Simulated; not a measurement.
The numbers below are computed, except where a source is named.
Species: Lr4+. Configuration: [Rn] 5f13. Code: a radial shooting solver on a logarithmic mesh with Libxc functionals. Model: scalar-relativistic Kohn-Sham, SCAN, spin-polarised, spherical densities, finite nucleus; open shells are filled with parallel spins first (spin-orbit coupling, left out, can overturn this in heavy ions); meta-GGA in the generalised Kohn-Sham scheme; Fermi nuclear charge, rms radius 5.95 fm (estimated from 0.836 A^(1/3) + 0.57 fm).

Normalised radial functions P(r) = r R(r), r in bohr:

```
   r/bohr * 6s up, o 6p up, + 5f up (the largest magnitude, 1.1, reaches the edge; | marks zero, & curves that meet)
0.0006486                             & *
0.0008721                             & *
 0.001163                             &  *
 0.001551                             &  *
 0.002086                             &  *
 0.002782                             &   *
  0.00371                             +o  *
 0.004988                             +o  *
 0.006653                             +o *
 0.008874                             + &
  0.01184                             &  o
  0.01591                           * +   o
  0.02122                         *   +    o
  0.02831                       *     +   o
  0.03806                        *    |+ o
  0.05076                            *o +
   0.0677                         o   |  + *
  0.09102                       o     |     + *
   0.1214                         o   |  *      +
   0.1619                       *     |  o          +
   0.2177                  *          |        o    +
   0.2904                            *|   o   +
   0.3873                      o +    |            *
   0.5207          +      o           |           *
   0.6945  +                  *     o |
   0.9262    &                        |              o
    1.245   *       +                 |                       o
    1.661              *    +         |                   o
    2.215                        &    |          o
    2.978                            &|  o
    3.972                             &o
```

6s up: eigenvalue -112.92 eV, 5 radial nodes at r = 0.0123, 0.0523, 0.135, 0.295, 0.625 bohr, <r> = 1.16 bohr, 90 % of the charge inside 1.65 bohr. 6p up: eigenvalue -70.953 eV, 4 radial nodes at r = 0.0510, 0.144, 0.327, 0.720 bohr, <r> = 1.45 bohr, 90 % of the charge inside 2.07 bohr. 5f up: eigenvalue -55.710 eV, 1 radial node at r = 0.350 bohr, <r> = 0.949 bohr, 90 % of the charge inside 1.48 bohr.

Cost: the run behind this took 0.28 s on one thread of Arm Neoverse V2. The host was shared with other jobs.
